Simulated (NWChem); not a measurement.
Molecule: CH$_{5}$AlAsF; SMILES [CH3][Al]([F])[AsH2]

```xyz
9

Al    -0.0350     1.0176    -0.0011
As    -0.0006    -1.4084    -0.0464
H     -1.0466    -1.4580     1.0621
H      1.1636    -1.4273     0.9412
F     -1.5576     1.7127    -0.0250
C      1.4960     2.2153    -0.0267
H      1.3928     2.9618    -0.8317
H      2.4534     1.6892    -0.1633
H      1.5532     2.7763     0.9218
```
Atoms are numbered in this order, from 1.

All runs: NWChem. Geometry: optimised at PBE0/def2-SVP. Total energies compare along this basis series because the functional is fixed.

```json
[
 {"level": "PBE0/pcseg-1", "basis functions": "98", "energy (Ha)": "-2618.5294", "highest occupied level (eV)": "-7.33", "orbital gap (eV)": "6.42", "dipole (D)": "2.01"},
 {"level": "PBE0/aug-pcseg-1", "basis functions": "154", "energy (Ha)": "-2618.5415", "highest occupied level (eV)": "-7.31", "orbital gap (eV)": "6.34", "dipole (D)": "1.89"},
 {"level": "PBE0/pcseg-2", "basis functions": "207", "energy (Ha)": "-2618.9404", "highest occupied level (eV)": "-7.28", "orbital gap (eV)": "6.38", "dipole (D)": "1.90"},
 {"level": "PBE0/STO-3G", "basis functions": "42", "energy (Ha)": "-2588.7611", "highest occupied level (eV)": "[?]", "orbital gap (eV)": "[?]", "dipole (D)": "[?]"},
 {"level": "PBE0/def2-SVP", "basis functions": "103", "energy (Ha)": "-2618.3643", "highest occupied level (eV)": "-7.19", "orbital gap (eV)": "6.45", "dipole (D)": "1.85"}
]
```

### Question
Fill in the missing entries.

### Answer

- PBE0/STO-3G, highest occupied level (eV): -3.76
- PBE0/STO-3G, orbital gap (eV): 8.16
- PBE0/STO-3G, dipole (D): 1.55
